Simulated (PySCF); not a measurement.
## Spin-rotation constants: `C/C(F)=C/C/C=C/F`, C₆H₈F₂

Geometry:
```
atom   x (Å)   y (Å)   z (Å)
  C1   2.665   0.794  -0.402
  C2   1.226   0.497  -0.646
  F3   0.620   1.459  -1.390
  C4   0.531  -0.552  -0.238
  C5  -0.929  -0.769  -0.515
  C6  -1.698  -0.772   0.770
  C7  -2.575   0.160   1.084
  F8  -3.241   0.143   2.253
  H9   3.189   0.887  -1.353
 H10   2.760   1.744   0.124
 H11   3.122   0.007   0.188
 H12   1.032  -1.300   0.354
 H13  -1.304   0.014  -1.174
 H14  -1.057  -1.737  -1.008
 H15  -1.488  -1.569   1.469
 H16  -2.859   1.003   0.471
```

Level of theory: GIAO HF/pcSseg-1 magnetisability, rotational g tensor and spin-rotation constants, non-relativistic, gas phase (PySCF 2.14.0). Geometry: GFN2-xTB.

Problem. Give the nuclear spin-rotation constants along the inertial axes (H = +C I·J) beside the isotropic shieldings.

Solution. Rotational constants 4.4352, 0.7922, 0.7766 GHz. A star marks the isotopologue with that one atom substituted, in its own axes.
```tsv
atom	isotope	Caa (kHz)	Cbb (kHz)	Ccc (kHz)	mean (kHz)	σ (ppm)
F3	19F	4.183	0.676	0.449	1.769	333.5
F8	19F	2.805	0.726	0.360	1.297	354.7
H9	1H	-0.015	-0.090	-0.058	-0.054	29.9
H10	1H	-0.485	-0.022	-0.042	-0.183	29.9
H11	1H	-0.495	-0.014	-0.056	-0.188	30.3
H12	1H	-0.499	0.018	-0.045	-0.175	27.4
H13	1H	-0.447	-0.012	-0.044	-0.168	29.1
H14	1H	-0.483	-0.020	-0.042	-0.182	29.9
H15	1H	-0.407	0.016	-0.046	-0.145	26.4
H16	1H	-0.443	0.036	-0.047	-0.151	25.3
C1	13C*	0.573	0.107	0.103	0.261	173.6
C2	13C*	1.370	0.292	0.291	0.651	29.6
C4	13C*	1.020	0.255	0.217	0.497	79.8
C5	13C*	0.607	0.113	0.099	0.273	172.2
C6	13C*	1.410	0.222	0.200	0.611	74.3
C7	13C*	1.613	0.248	0.263	0.708	37.3
```
For the geometry as given, no vibrational averaging.

Problem. How do the rotational constants and the g tensor change when H9, H10, H11, H12, H13, H14, H15, H16 are replaced by deuterium?

Solution. Constants 3.6901, 0.7296, 0.7158 GHz; g -0.0141, -0.0087, -0.0052, against -0.0164, -0.0092, -0.0057 before.

Time and hardware: the PySCF run behind this (16 atoms in its input) needed 13 s of wall time on one thread of Arm Neoverse V2, with a peak memory of 0.81 GiB. The host was shared with other jobs, which can slow a run.
